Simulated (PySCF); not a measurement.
Stepwise substitution at one centre (Si CH3-C2H5). Isolated molecules, 0 K electronic values unless said otherwise. One relaxed conformer stands for each flexible species; it need not be the lowest. Strings in code marks are SMILES.

Method: B3LYP-D3(BJ)/def2-TZVP // B3LYP-D3(BJ)/def2-SVP (PySCF). B3LYP has the VWN-RPA correlation part, as in Gaussian. Delta-SCF ions had no search for a lower state. Excitations are Tamm–Dancoff values on a coarser integration grid. The basis has no diffuse functions, so Rydberg states are missing or too high.

```csv
species,HOMO (eV),vertical ionisation energy (Delta-SCF) (eV),T1 excitation (TDA) (eV)
0 of 4 CH3 replaced by C2H5 (`C[Si](C)(C)C`),-8.10,10.11,–
1 of 4 CH3 replaced by C2H5,-7.62,9.69,7.11
"2 of 4 CH3 replaced by C2H5 (`CC[Si](C)(C)CC` (C–C–Si–C torsion 63°, C–Si–C–C torsion -57°))",-7.48,9.42,6.98
3 of 4 CH3 replaced by C2H5 (`CC[Si](C)(CC)CC`),-7.47,9.33,7.02
4 of 4 CH3 replaced by C2H5 (`CC[Si](CC)(CC)CC`),-7.47,9.22,6.92
```
